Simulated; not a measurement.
## Correcting a cheap level on molecular compounds of Sc

The vertical ionisation energy (cation less neutral) in eV of 7 molecular compounds of Sc: x at PBE0-D4/def2-TZVPP, y at CCSD(T)/def2-TZVPP. Shapes, held fixed at every level: PBE0-D4/def2-TZVP. Flexible molecules stand in one conformer, not always the lowest. Programs: an electronic-structure code.

| molecule | x (eV) | y (eV) |
| --- | --- | --- |
| C2H10N3Sc (SMILES C[N](C)[Sc]([NH2])[NH2]) | 7.64 | 7.86 |
| C2H9FNOScSi (SMILES C[N](C)[Sc]([F])[O][SiH3]) | 8.30 | 8.43 |
| CH6NO2Sc (SMILES C[O][Sc]([NH2])[OH]) | 8.88 | ? |
| ScSiNH6O2 (SMILES [NH2][Sc]([OH])[O][SiH3]) | 9.21 | 9.30 |
| ScSi2NH8O2 (SMILES [NH2][Sc]([O][SiH3])[O][SiH3]) | 9.36 | 9.51 |
| CH6ClOScSi (SMILES [CH3][Sc]([Cl])[O][SiH3]) | 9.46 | 9.56 |
| CH6ClO2ScSi (SMILES C[O][Sc]([Cl])[O][SiH3]) | 9.97 | 10.64 |

Question: Fit y = c + s·x to the known rows and predict y for CH6NO2Sc.

Answer: 
1. Means of the 6 rows: x = 8.9900, y = 9.217.
2. Σ(Δx)² = 3.6652, Σ(Δx·Δy) = 4.0574, so the slope is 4.0574/3.6652 = 1.107.
3. Intercept: 9.217 − (1.107) × 8.9900 = -0.735. The largest residual of the fit is 0.34.
4. CH6NO2Sc: -0.735 + 1.107 × 8.88 = 9.10 eV.

CCSD(T)/def2-TZVPP gives 8.97 eV, so the prediction is off by +0.13 eV, within the largest residual. Uncorrected, PBE0-D4/def2-TZVPP misses CH6NO2Sc by -0.09 eV, and the other rows by 0.23 on average. The line makes this one worse. Left out in turn, the other rows are missed by 0.27 eV on average, worse than no correction. Cations run unrestricted. Outer-core shells of Sc are correlated, in sets that cover them unevenly.

Wall times with 11 to 16 atoms in the input: PBE0-D4/def2-TZVPP single point (7 runs), 2.3 to 13 s each; CCSD(T)/def2-TZVPP single point (7 runs), 6.5 to 25 s each. They ran on one NVIDIA H100 GPU, with 2 threads of AMD EPYC 7R13. Launch command of the longest: `dft run in.yaml --threads 2 --pin off --events-out ev --progress --plain --max-ram 22528MiB --backend cuda --devices 0, --max-vram 18GiB`. This isn't a like-for-like benchmark. The hosts and some GPUs were shared, and the program was a development build.
